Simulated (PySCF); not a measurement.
**Structure revision by computed shifts**

A compound C5HF3O3 gives the data below (simulated from a calculation) and was assigned the structure `O=c1occ(C(F)=C(F)F)o1`.

$^{13}$C{$^{1}$H} NMR (computed): δ 167.4 (C), 165.1 (C), 147.0 (C), 142.5 (CH), 128.3 (C).

$^{1}$H NMR (600 MHz, computed): δ 7.14 (m, 1H).

Non-relativistic Hamiltonian, single conformer, no solvent, rapidly exchanging positions averaged. Geometry: GFN2-xTB; shieldings: GIAO PBE0/pcSseg-1; PySCF 2.14.

References, each an isolated molecule treated in the same way: $^{1}$H (31.72 ppm), $^{13}$C (186.93 ppm) vs TMS.

**Question.** Compare with the shifts computed for the proposed structure, pairing carbons in order of shift.

**Answer.** Mapped SMILES: `[O:1]=[c:2]1[o:3][cH:4][c:5]([C:6]([F:7])=[C:8]([F:9])[F:10])[o:11]1` (H(Xn): hydrogen on atom n).

```tsv
atom	computed for proposal	given list	difference
C8	166.6	167.4	-0.8
C2	156.2	165.1	-8.9
C5	140.7	147.0	-6.3
C4	133.0	142.5	-9.5
C6	129.5	128.3	+1.2
```

The rms difference is 6.5 ppm and the largest -9.5 ppm at C4 (unsaturated ring CH). The proposal doesn't fit.

**Question.** Which isomer fits?

**Answer.** SMILES O=C1C=C(C(F)(F)F)C(=O)O1.

1. Carbon types of the structure: 4 × C, 1 × CH, which accounts for all hydrogens.
2. δC 167.4, 165.1: anhydride carbonyl carbon; it is a carbonyl in resonance with an O or N lone pair, the region of acids, esters and amides.
3. δC 147.0, 142.5: β carbon of a C=C–C=O unit; conjugation with the carbonyl draws π density from the β position.
4. δC 128.3: CF3 carbon; 3 electronegative neighbours deshield it.
5. δH 7.14: hydrogen on a β carbon of a C=C–C=O unit; attached to an sp2 carbon and in the plane of the double bond.

The shifts were computed for this structure.

Splittings by $^{19}$F in the carbon and heteronuclear signals aren't shown, as no couplings were computed. Shifts are as computed. Against solution values, carbons near 30 ppm lie about +3 ppm off and those near 130 ppm about +5 ppm. Of 1211 compounds with measured shifts, 218 miss one by over three times the rms of a fit or turn the order of signals round; such compounds aren't used in these exercises.

Of two timed runs behind this (PBE0/pcSseg-1 NMR shielding; inputs of 12 atoms), the shorter took 28 s of wall time and the longer 46 s, on one thread of Arm Neoverse N1 or Arm Neoverse V1. The hosts were shared with other jobs.
